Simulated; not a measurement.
A set of 12 reactions (ligand exchange), with CCSD(T)/CBS values in kJ/mol:

```json
{"reaction": "`NC[SiH2]P` + H₂S → `NC[SiH2]S` + PH₃", "ΔE": "-39.0"}
{"reaction": "`F[Si](F)(S)Cl` + NH₃ → `N[Si](F)(F)Cl` + H₂S", "ΔE": "-16.1"}
{"reaction": "`F[CH](S)[AlH][SiH3]` + `[AlH2][SH]` → `[AlH2][S][AlH][SiH3]` + `FCS`", "ΔE": "-127.9"}
{"reaction": "`[CH3][AlH][SiH3]` + CH₃SH → `[CH3][AlH][S]C` + SiH₄", "ΔE": "-113.9"}
{"reaction": "`F[SiH]1CN1` + NH₃ → `N[SiH]1CN1` + H–F", "ΔE": "72.0"}
{"reaction": "`[CH3][In]([NH2])[O][SiH3]` + `CNC` → `C[N](C)[In]([CH3])[O][SiH3]` + NH₃", "ΔE": "-0.6"}
{"reaction": "`[SiH3][SiH2][S][GeH3]` + `O[Si](F)(Cl)Cl` → `F[Si](Cl)(Cl)[O][GeH3]` + `[SiH3][SiH2]S`", "ΔE": "7.5"}
{"reaction": "`O[SiH2][SiH2]CCl` + `O[SiH3]` → `O[SiH2][SiH2]O[SiH3]` + `CCl`", "ΔE": "-107.7"}
{"reaction": "`F[SiH2]SS` + `N[SiH](O)O` → `O[SiH](O)N[SiH2]F` + `SS`", "ΔE": "-16.2"}
{"reaction": "`NC([TeH])[SiH2]F` + PH₃ → `P[TeH]` + `NC[SiH2]F`", "ΔE": "-44.3"}
{"reaction": "`C[S][Mg][Cl]` + H–F → `[F][Mg][Cl]` + CH₃SH", "ΔE": "-60.1"}
{"reaction": "`[NH2][SbH2]` + HI → `[SbH2][I]` + NH₃", "ΔE": "-118.5"}
```

Calculated with an electronic-structure code (gas phase, PBE0-D4/def2-TZVP geometries, no zero-point term in ΔE). CCSD(T)/CBS adds triple-zeta CCSD(T) − MP2 to the extrapolated MP2 energy (def2 sets, frozen cores). This one scheme is used for every species. DFT in def2-TZVPP. B3LYP here is the variant with VWN-RPA as its local correlation; programs differ in this. def2 core potentials past Kr. For Ge, I, In, Mg, Sb, Te outer-core shells are correlated without core-valence functions, which leaves a few kJ/mol of doubt a bond. Scalar relativity is left out up to krypton. One conformer a species, not always the lowest. Close contacts that the SMILES don't draw, and that count in the energies: Al···S 2.55 Å in `F[CH](S)[AlH][SiH3]`; H···Al 2.01 Å in `[AlH2][S][AlH][SiH3]`.

(1) Give the mean, mean absolute and largest difference (level minus CCSD(T)/CBS, kJ/mol) for: PBE-D4, B3LYP-D4, ωB97M-V, B2PLYP, r2SCAN, PBE0, B3LYP, HF/def2-TZVPP, MP2/def2-TZVPP, CCSD/def2-TZVPP, HF/def2-QZVPP, MP2/def2-QZVPP, HF/CBS(def2), CCSD/CBS(def2). (An estimate is asked.)

The largest T1 diagnostic in the set is 0.014, for `C[N](C)[In]([CH3])[O][SiH3]` (customary mark 0.02).

CCSD(T)/CBS is a level of theory with its own doubt, and the functionals carry their triple-zeta basis error, so these figures describe this set and don't rank the functionals.

Answers

(1) The program gave:
```
          level  mean  mean absolute  largest
         PBE-D4   6.6            6.6     12.2
       B3LYP-D4   0.0            3.2      8.1
        ωB97M-V   0.2            3.2      5.8
         B2PLYP  -0.3            4.6     -8.2
         r2SCAN   2.0            2.9      7.0
           PBE0   3.7            5.1     12.2
          B3LYP   0.4            6.8     13.2
  HF/def2-TZVPP  -7.5           12.7    -26.3
 MP2/def2-TZVPP  -0.3            2.5     -8.9
CCSD/def2-TZVPP  -0.3            4.5     12.8
  HF/def2-QZVPP  -8.5           13.9    -27.2
 MP2/def2-QZVPP  -1.3            2.7    -10.1
   HF/CBS(def2)  -8.7           14.0    -27.3
 CCSD/CBS(def2)  -1.4            2.5     -6.0
```

Wall times of runs on species here (2 to 19 atoms): PBE-D4/def2-TZVPP single point (41 runs), 0.2 to 25 s each on 2 to 4 threads, plus one NVIDIA H100 GPU for 4 of the runs; B3LYP-D4/def2-TZVPP single point (41 runs), 0.25 to 13 s each on 2 to 4 threads, plus one NVIDIA H100 GPU for 4 of the runs; wB97M-V/def2-TZVPP single point (41 runs), 0.55 to 74 s each on 2 to 4 threads, plus one NVIDIA H100 GPU for 4 of the runs; CCSD(T)/def2-QZVPP single point (14 runs), 0.75 to 75 s each on 2 to 4 threads, plus one NVIDIA H100 GPU for 3 of the runs; PBE0-D4/def2-TZVP relaxation (41 runs), 0.6 s to 4 min each on 2 to 4 threads, plus one NVIDIA H100 GPU for 5 of the runs; PBE0-D4/def2-TZVP vibrational analysis (34 runs), 1.2 s to 4.4 min each on 2 to 4 threads, plus one NVIDIA H100 GPU for 2 of the runs. They ran on various AMD EPYC, Arm Neoverse and Intel Xeon processors (where recorded). Some hosts and some GPUs were shared, and the program was a development build.
